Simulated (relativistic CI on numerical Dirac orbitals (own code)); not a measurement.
## Magnetism of Es³⁺, 5f10, in a crystal field

Calculated by Dirac-Coulomb-Breit CI, KLI orbitals optimised for each configuration, QED by a radiative potential, valence Slater integrals scaled by 0.8, one configuration in a parametric crystal field (own radial code).

Field parameters in Wybourne normalisation; cubic f-shell fields have B⁴₄ = √(5/14) B⁴₀ and B⁶₄ = −√(7/2) B⁶₀. The field is a parameter set, without covalency.

S is read from ⟨S²⟩ = S(S + 1).

Powder χT (cm³ K mol⁻¹) by Van Vleck's formula, with temperature-independent terms:

```
                                                                                                            Field    2 K   5 K  10 K  20 K  50 K  100 K  200 K  300 K
C2v, B20 = 1770, B22 = 960, B40 = 0, B42 = -1120, B44 = -1500, B60 = 620, B62 = 940, B64 = -1460, B66 = -460 cm⁻¹   1.34  3.31  5.83  8.23  10.4   11.4   12.3   12.7
                                          D4h, B20 = 2600, B40 = -2870, B44 = 1420, B60 = -1170, B64 = -1400 cm⁻¹   8.03  8.21  8.51   9.1  10.4   11.6   12.5   12.9
                                           D4h, B20 = 2020, B40 = -2680, B44 = -3580, B60 = 510, B64 = -1960 cm⁻¹   5.75  6.97  8.27  9.57  11.1   11.9   12.4   12.7
                                              D4h, B20 = 5110, B40 = 3570, B44 = -2260, B60 = 1830, B64 = 10 cm⁻¹   11.8  11.9  11.9  11.9    12   12.1   12.4   12.7
                                                                                   Oh, B40 = 1560, B60 = 600 cm⁻¹   1.59  3.96  7.11  9.63  11.1     12   12.7     13
                                                                                   Oh, B40 = 980, B60 = 1970 cm⁻¹  0.941  2.35  4.62  7.63  9.88   10.6   11.4     12
```

Problem. For Oh, B40 = 1560, B60 = 600 cm⁻¹: what effective moment follows at 300 K?

Solution. μ_eff = √(8χT) = 10.20 μB. The LS value g√(J(J + 1)) of the free ion's 5I_8 level is 10.61 μB. The level holds only 75 % of that term, so intermediate coupling accounts for much of any difference.
